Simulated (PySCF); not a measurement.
C5H14O2Si, charge +2, singlet, geometry from GFN2-xTB of the parent state (a state made from the parent by changing its charge); DF-R2SCAN/3-21G run with PySCF.

Here is a job for PySCF.
```python
from pyscf import gto, scf, dft

mol = gto.Mole()
mol.atom = '''
    Si   -0.07034007   -0.46692107    0.40875854
    C    -0.61302602   -1.95038314   -0.74377707
    O    -1.00321190    0.79676918    0.12855976
    C    -2.28898493    1.30687439    0.36180109
    C    -3.12653104    0.46283763    1.29526504
    O     1.45794344   -0.20060105    0.04953381
    C     2.35617708    0.69367005   -0.53632477
    C     3.44830266   -0.03606383   -1.28996880
    H    -0.01774519   -0.97938541    1.77322163
    H    -0.72023187   -1.57524031   -1.75604878
    H    -1.55496523   -2.34817324   -0.38814646
    H     0.15417414   -2.71270128   -0.70155497
    H    -2.15230730    2.31711684    0.76924125
    H    -2.77826170    1.41322442   -0.61508112
    H    -3.29201733   -0.52752380    0.87706454
    H    -4.08968189    0.93967479    1.45101689
    H    -2.63094844    0.35364887    2.25806251
    H     1.81687508    1.39740034   -1.18153583
    H     2.80029083    1.28413498    0.27996857
    H     3.02431077   -0.59883476   -2.11962525
    H     4.16673149    0.67926440   -1.67821299
    H     3.96505903   -0.73666629   -0.63771100
'''
mol.basis = '3-21g'
mol.charge = 2
mol.verbose = 4
mol.build()

mf = dft.RKS(mol)
mf.xc = 'r2scan'
mf = mf.density_fit(auxbasis='def2-universal-jkfit')
mf.kernel()
```

### Question
Predict the main parts of the log of this PySCF run.

### Answer

```
PySCF version 2.14.0

[INPUT] verbose = 4
[INPUT] num. atoms = 22
[INPUT] num. electrons = 72
[INPUT] charge = 2
[INPUT] spin (= nelec alpha-beta = 2S) = 0
[INPUT] symmetry False subgroup None
[INPUT] Mole.unit = angstrom
[INPUT] Symbol           X                Y                Z      unit          X                Y                Z       unit  Magmom
[...]
nuclear repulsion = 490.028492730578
number of shells = 70
number of NR pGTOs = 174
number of NR cGTOs = 104
basis = 3-21g
ecp = {}

******** <class 'pyscf.df.df_jk.DFRKS'> ********
method = DFRKS
initial guess = minao
damping factor = 0
level_shift factor = 0
DIIS = <class 'pyscf.scf.diis.CDIIS'>
diis_start_cycle = 1
diis_space = 8
diis_damp = 0
SCF conv_tol = 1e-09
SCF conv_tol_grad = None
SCF max_cycles = 50
direct_scf = False
XC library pyscf.dft.libxc version 7.1.2
    S. Lehtola, C. Steigemann, M. J. T. Oliveira, and M. A. L. Marques,  SoftwareX 7, 1–5 (2018)
XC functionals = r2scan
    J. W. Furness, A. D. Kaplan, J. Ning, J. P. Perdew, and J. Sun,  J. Phys. Chem. Lett. 11, 8208–8215 (2020)
    J. W. Furness, A. D. Kaplan, J. Ning, J. P. Perdew, and J. Sun,  J. Phys. Chem. Lett. 11, 9248–9248 (2020)
    J. W. Furness, A. D. Kaplan, J. Ning, J. P. Perdew, and J. Sun,  J. Phys. Chem. Lett. 11, 8208–8215 (2020)
    J. W. Furness, A. D. Kaplan, J. Ning, J. P. Perdew, and J. Sun,  J. Phys. Chem. Lett. 11, 9248–9248 (2020)
radial grids:
    Treutler-Ahlrichs [JCP 102, 346 (1995); DOI:10.1063/1.469408] (M4) radial grids

becke partition: Becke, JCP 88, 2547 (1988); DOI:10.1063/1.454033
pruning grids: <function nwchem_prune>
grids dens level: 3
symmetrized grids: False
atomic radii adjust function: <function treutler_atomic_radii_adjust>
small_rho_cutoff = 0
Set gradient conv threshold to 3.16228e-05
Initial guess from minao.
tot grids = 255248
init E= -635.465334082454
[...]
cycle= 1 E= -634.278382603018  delta_E= 1.19  |g|= 0.753  |ddm|= 4.09
[...]
cycle= 2 E= -633.664336013806  delta_E= 0.614  |g|=  1.4  |ddm|= 2.75
[...]
cycle= 3 E= -634.101830674947  delta_E= -0.437  |g|= 0.773  |ddm|= 2.37
[...]
cycle= 4 E= -634.170126044732  delta_E= -0.0683  |g|= 0.936  |ddm|= 2.01
[...]
cycle= 5 E= -634.418761166147  delta_E= -0.249  |g|= 0.224  |ddm|= 0.873
[...]
cycle= 6 E= -634.402702598989  delta_E= 0.0161  |g|= 0.297  |ddm|= 0.824
[...]
cycle= 7 E= -634.432134323366  delta_E= -0.0294  |g|= 0.158  |ddm|= 0.662
[...]
cycle= 8 E= -634.439052170942  delta_E= -0.00692  |g|= 0.106  |ddm|= 0.42
[...]
cycle= 9 E= -634.439398192051  delta_E= -0.000346  |g|= 0.103  |ddm|= 0.0751
[...]
cycle= 10 E= -634.441717000882  delta_E= -0.00232  |g|= 0.076  |ddm|= 0.048
[...]
cycle= 11 E= -634.442478308168  delta_E= -0.000761  |g|= 0.0623  |ddm|= 0.024
[...]
cycle= 12 E= -634.443545735464  delta_E= -0.00107  |g|= 0.0419  |ddm|= 0.0365
[...]
cycle= 13 E= -634.443990531249  delta_E= -0.000445  |g|= 0.0254  |ddm|= 0.0221
[...]
cycle= 14 E= -634.444348091701  delta_E= -0.000358  |g|= 0.00102  |ddm|= 0.0471
[...]
cycle= 15 E= -634.444347525831  delta_E= 5.66e-07  |g|= 0.00135  |ddm|= 0.00205
[...]
cycle= 16 E= -634.444347690146  delta_E= -1.64e-07  |g|= 0.0012  |ddm|= 0.00257
[...]
cycle= 17 E= -634.444348425178  delta_E= -7.35e-07  |g|= 0.000152  |ddm|= 0.00223
[...]
cycle= 18 E= -634.444348420619  delta_E= 4.56e-09  |g|= 0.000159  |ddm|= 0.000173
[...]
cycle= 19 E= -634.444348432479  delta_E= -1.19e-08  |g|= 3.21e-05  |ddm|= 0.000315
[...]
cycle= 20 E= -634.444348432755  delta_E= -2.76e-10  |g|= 2.05e-05  |ddm|= 2.89e-05
[...]
Extra cycle  E= -634.444348307743  delta_E= 1.25e-07  |g|= 0.000536  |ddm|= 0.000846
SCF not converged.
SCF energy = -634.444348307743
```

The run did not converge; its last values are not results.
